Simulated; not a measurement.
Reactions of CH₄S₂ (`CSS`).

Computed with an electronic-structure code on PBE0-D4/def2-TZVP structures; ΔE is electronic, products minus reactants. CCSD(T)/CBS adds triple-zeta CCSD(T) − MP2 to the extrapolated MP2 energy (def2 sets, frozen cores). This one scheme is used for every species, atoms too. DFT in def2-TZVPP. No spin–orbit coupling; open shells (•) take unrestricted orbitals. Spin–orbit coupling would lower the free atoms: a little for C, S. Bonds to Zn are less sure, by a few kJ/mol each and by 10 to 20 or more in all where they break to atoms, as the def2 sets lack core-valence functions. Scalar relativity is left out up to krypton. One conformer a species, not always the lowest.

```json
{"reaction": "`CSS` + `[SH][Zn][Cl]` → `C[S][Zn][Cl]` + `SS`", "r2SCAN-D4 (eV)": "0.31", "CCSD(T)/def2-SVP (eV)": "0.26", "PBE0-D4 (eV)": "0.30", "CCSD(T)/CBS(def2) (eV)": "0.30"}
{"reaction": "`CSS` + SiH₄ → `C[SiH3]` + `SS`", "r2SCAN-D4 (eV)": "-0.37", "CCSD(T)/def2-SVP (eV)": "-0.36", "PBE0-D4 (eV)": "-0.37", "CCSD(T)/CBS(def2) (eV)": "-0.38"}
{"reaction": "`CSS` + `F[C](F)F`• → `CS[S]`• + `FC(F)F`", "r2SCAN-D4 (eV)": "-1.57", "CCSD(T)/def2-SVP (eV)": "-1.60", "PBE0-D4 (eV)": "-1.59", "CCSD(T)/CBS(def2) (eV)": "-1.67"}
{"reaction": "`CSS` → H• + `CS[S]`•", "r2SCAN-D4 (eV)": "3.07", "CCSD(T)/def2-SVP (eV)": "3.13", "PBE0-D4 (eV)": "3.11", "CCSD(T)/CBS(def2) (eV)": "3.30"}
{"reaction": "`CSS` → C• + 4 H• + 2 S•", "r2SCAN-D4 (eV)": "23.43", "CCSD(T)/def2-SVP (eV)": "21.43", "PBE0-D4 (eV)": "23.43", "CCSD(T)/CBS(def2) (eV)": "23.32"}
{"reaction": "`CSS` + `[CH3]`• → `CS[S]`• + CH₄", "r2SCAN-D4 (eV)": "-1.61", "CCSD(T)/def2-SVP (eV)": "-1.60", "PBE0-D4 (eV)": "-1.65", "CCSD(T)/CBS(def2) (eV)": "-1.60"}
{"reaction": "`CSS` + `[OH]`• → `CS[S]`• + H₂O", "r2SCAN-D4 (eV)": "-2.18", "CCSD(T)/def2-SVP (eV)": "-1.91", "PBE0-D4 (eV)": "-2.14", "CCSD(T)/CBS(def2) (eV)": "-2.19"}
{"reaction": "`CSS` → `[CH2]` (triplet) + `SS`", "r2SCAN-D4 (eV)": "4.34", "CCSD(T)/def2-SVP (eV)": "4.26", "PBE0-D4 (eV)": "4.54", "CCSD(T)/CBS(def2) (eV)": "4.55"}
```

Largest T1 diagnostic: 0.022, for `CS[S]`•.

Wall-clock times of runs on species here (2 to 8 atoms): CCSD(T)/def2-SVP single point (12 runs), 0.15 to 1.6 s each; PBE0-D4/def2-TZVPP single point (14 runs), 0.2 to 2.4 s each; r2SCAN-D4/def2-TZVPP single point (14 runs), 0.45 to 4 s each; CCSD(T)/def2-TZVPP single point (12 runs), 0.3 to 27 s each; PBE0-D4/def2-TZVP relaxation (14 runs), 0.8 to 20 s each; PBE0-D4/def2-TZVP vibrational analysis (14 runs), 0.8 to 57 s each. They ran on 2 to 4 threads of various AMD EPYC, Arm Neoverse and Intel Xeon processors (where recorded). Some hosts were shared, so the times are rough. The program was a development build.
